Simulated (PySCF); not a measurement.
C7H7O (SMILES Cc1c[c]c(O)cc1), doublet, at a GFN2-xTB geometry. Base run: BLYP/6-31G in PySCF.

Geometry (Å):
```xyz
15

C     -2.8177    -0.3240    -0.2831
C     -1.3381    -0.1544    -0.1160
C     -0.4524    -0.5006    -1.1283
C      0.9109    -0.3380    -0.9905
C      1.4454     0.1881     0.1902
O      2.7947     0.3349     0.2949
C      0.5431     0.5197     1.1682
C     -0.8037     0.3722     1.0650
H     -3.0468    -1.3216    -0.6546
H     -3.2006     0.3987    -1.0041
H     -3.3375    -0.1751     0.6600
H     -0.8419    -0.9094    -2.0498
H      1.5980    -0.6088    -1.7777
H      3.0072     0.7057     1.1592
H     -1.4608     0.6534     1.8750
```
Charge 0, spin multiplicity 2.
Orbitals are unrestricted.
All else is at PySCF's defaults.
Base energy -345.86545 Eh.

The base run was repeated with changes; each row names its change, and settings that it needs were set with it.

```csv
change,ΔE vs base (kcal/mol),<S^2>,SCF cycles,dipole (D),outcome
base,0.000,0.755,14,1.17,converged
charge = 2; multiplicity = 2,504.7,1.022,30,-,converged
charge = 1; multiplicity = 3,178.2,2.008,15,-,converged
reference = restricted open-shell,0.407,0.750,15,1.17,converged
charge = -1; multiplicity = 1,-4.71,0.000,13,-,converged
charge = 1; multiplicity = 3; reference = restricted open-shell,178.9,2.000,16,-,converged
charge = 0; multiplicity = 6; reference = restricted open-shell,197.4,8.750,12,0.91,converged
charge = 1; multiplicity = 1,-,-,50,-,not converged
charge = 0; multiplicity = 4,95.5,3.763,21,0.64,converged
charge = 0; multiplicity = 6,196.0,8.756,14,0.91,converged
charge = 2; multiplicity = 2; reference = restricted open-shell,-,-,50,-,not converged
```

Open shells are given as the SCF converged; they aren't shown to be the lowest states, and a large step between rows can be another state.

All states are at the same geometry, so the differences are vertical. Another spin state of an ion may lie lower. Anions depend strongly on diffuse functions, and one that lies above the neutral species isn't bound at this level. A row whose <S^2> is well above S(S+1) is a mixture of spin states.
